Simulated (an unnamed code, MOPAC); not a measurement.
Species: C₂H₅O₂Si, net charge 0, doublet state. SMILES: [SiH3]OC([CH2])=O

Atoms: C1, C2, O3, O4, Si5, H6, H7, H8, H9, H10. Bonds: C1-C2, C1-H6, C1-H7, C2-O3, C2-O4, O4-Si5, Si5-H8, Si5-H9, Si5-H10.

Bond lengths (Å) and angles (degrees) optimised at AM1 with MOPAC; PM3 with MOPAC; PM6 with MOPAC; PM7 with MOPAC; HF/3-21G with the unnamed code; B3LYP/LANL2DZ with the unnamed code, each started from the B3LYP-D3(BJ)/def2-TZVP structure (unnamed code) of the last column. A row stands for all coordinates that are equal there; 9 of 17 kinds are shown. No wavenumbers were computed at B3LYP/LANL2DZ, so these may be saddle points.

```json
[
 {"coordinate": "C1-C2", "AM1": "1.443", "PM3": "1.459", "PM6": "1.456", "PM7": "1.452", "HF/3-21G": "1.420", "B3LYP/LANL2DZ": "1.446", "B3LYP-D3(BJ)/def2-TZVP": "1.439"},
 {"coordinate": "C1-H6", "AM1": "1.091", "PM3": "1.083", "PM6": "1.075", "PM7": "1.071", "HF/3-21G": "1.068", "B3LYP/LANL2DZ": "1.085", "B3LYP-D3(BJ)/def2-TZVP": "1.079"},
 {"coordinate": "C2-O3", "AM1": "1.251", "PM3": "1.226", "PM6": "1.205", "PM7": "1.207", "HF/3-21G": "1.238", "B3LYP/LANL2DZ": "1.261", "B3LYP-D3(BJ)/def2-TZVP": "1.219"},
 {"coordinate": "C2-O4", "AM1": "1.340", "PM3": "1.336", "PM6": "1.364", "PM7": "1.348", "HF/3-21G": "1.357", "B3LYP/LANL2DZ": "1.383", "B3LYP-D3(BJ)/def2-TZVP": "1.356"},
 {"coordinate": "O4-Si5", "AM1": "1.815", "PM3": "1.715", "PM6": "1.643", "PM7": "1.616", "HF/3-21G": "1.703", "B3LYP/LANL2DZ": "1.750", "B3LYP-D3(BJ)/def2-TZVP": "1.692"},
 {"coordinate": "Si5-H8", "AM1": "1.454 to 1.457", "PM3": "1.500", "PM6": "1.464", "PM7": "1.456", "HF/3-21G": "1.477 to 1.480", "B3LYP/LANL2DZ": "1.476 to 1.480", "B3LYP-D3(BJ)/def2-TZVP": "1.475"},
 {"coordinate": "C1-C2-O3", "AM1": "129.2", "PM3": "128.0", "PM6": "129.4", "PM7": "127.2", "HF/3-21G": "124.5", "B3LYP/LANL2DZ": "124.9", "B3LYP-D3(BJ)/def2-TZVP": "124.3"},
 {"coordinate": "C1-C2-O4", "AM1": "118.5", "PM3": "116.4", "PM6": "112.2", "PM7": "110.9", "HF/3-21G": "115.6", "B3LYP/LANL2DZ": "113.7", "B3LYP-D3(BJ)/def2-TZVP": "114.0"},
 {"coordinate": "O3-C2-O4", "AM1": "112.3", "PM3": "115.6", "PM6": "118.4", "PM7": "121.8", "HF/3-21G": "119.9", "B3LYP/LANL2DZ": "121.4", "B3LYP-D3(BJ)/def2-TZVP": "121.7"}
]
```

A range marks coordinates that this level makes unequal.

Mean signed difference of all 9 bond lengths from B3LYP-D3(BJ)/def2-TZVP: AM1 0.012 Å, PM3 0.013 Å, PM6 -0.009 Å, PM7 -0.017 Å, HF/3-21G 0.000 Å, B3LYP/LANL2DZ 0.018 Å.
